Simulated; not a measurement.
Results of a calculation; reference values are marked as such.
Correlation energies from several functionals, in hartree. Species: He+ 1s1; Pd [Kr] 4d10; Bk4+ [Rn] 5f7. Code: a radial shooting solver on a logarithmic mesh with Libxc functionals. Model: non-relativistic Kohn-Sham, r2SCAN, spin-polarised, spherical densities, point nucleus; meta-GGA in the generalised Kohn-Sham scheme. Every spin shell is full or empty, so the densities are truly spherical. Functionals are evaluated on that one density, not self-consistently.

functional         He+       Pd     Bk4+
PW92         -0.029449  -4.3437  -10.084
Wigner               0  -2.4569  -4.9882
Chachiyo     -0.029221  -4.2843  -9.9747
PBE         -0.0061511  -2.4179  -6.0089
PBEsol      -0.0084325  -2.7378  -6.6998
P86          0.0023005  -2.7381  -6.7335
PW91        -0.0072880  -2.6109  -6.4398
AM05         -0.025733  -4.0402  -9.5445
OP (B88)             0  -2.2486  -5.0859
TPSS                 0  -2.4198  -6.0061
SCAN                 0  -2.4187  -6.0527
r2SCAN               0  -2.4317  -6.0621
B95                  0  -2.9242  -7.5372

Cost: 3 timed runs behind this needed 0.09 to 0.45 s of wall time each, on one thread (processor not recorded).
